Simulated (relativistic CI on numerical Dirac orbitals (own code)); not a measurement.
Radial Dirac CI calculation of Ds⁴¹⁺: levels, rates and radial parameters.

Command:

```sh
python run_levels.py task.json out
```

Input:

```
atom Ds  Z=110  charge=41  electrons=69
nucleus A=282  rms_radius_fm=6.0522
hamiltonian dirac-coulomb  breit=on  qed=on  c_scale=1
orbitals kli  potential=per-configuration
slater_scale 1
correlation none
mixing on
configurations
  [Xe] 4f14 5d
  [Xe] 4f14 5f
  [Kr] 4d10 4f14 5s2 5p5 5d2
  [Kr] 4d10 4f14 5s2 5p4 5d3
  [Xe] 4f14 5g
  [Kr] 4d10 4f14 5s2 5p5 5d 5f
  [Xe] 4f14 6s
  [Kr] 4d10 4f14 5s 5p6 5d2
  [Kr] 4d10 4f14 5s2 5p5 5d 5g
  [Xe] 4f14 6p
  [Kr] 4d10 4f14 5s2 5p4 5d 5f2
  [Kr] 4d10 4f14 5s 5p6 5d 5f
  [Kr] 4d10 4f14 5p6 5d3
  [Kr] 4d10 4f14 5s2 5p5 5f2
  [Xe] 4f14 6d
  [Kr] 4d10 4f14 5s2 5p5 5d 6s
  [Kr] 4d10 4f14 5s2 5p4 5d2 5f
  [Kr] 4d10 4f14 5s 5p6 5d 5g
  [Kr] 4d10 4f14 5s2 5p5 5f 6s
  [Kr] 4d10 4f14 5s 5p5 5d3
end
```

Hardware: one thread of Neoverse-V1, on a shared host. Rates were computed among at most 200 levels.

**Question.** How large is the problem, and how long does it take?

**Answer.** 3651 determinants at the lowest M give 3651 levels; 157 SCF iterations in all; about 5.1 s of CPU and 0.15 GiB at the peak.
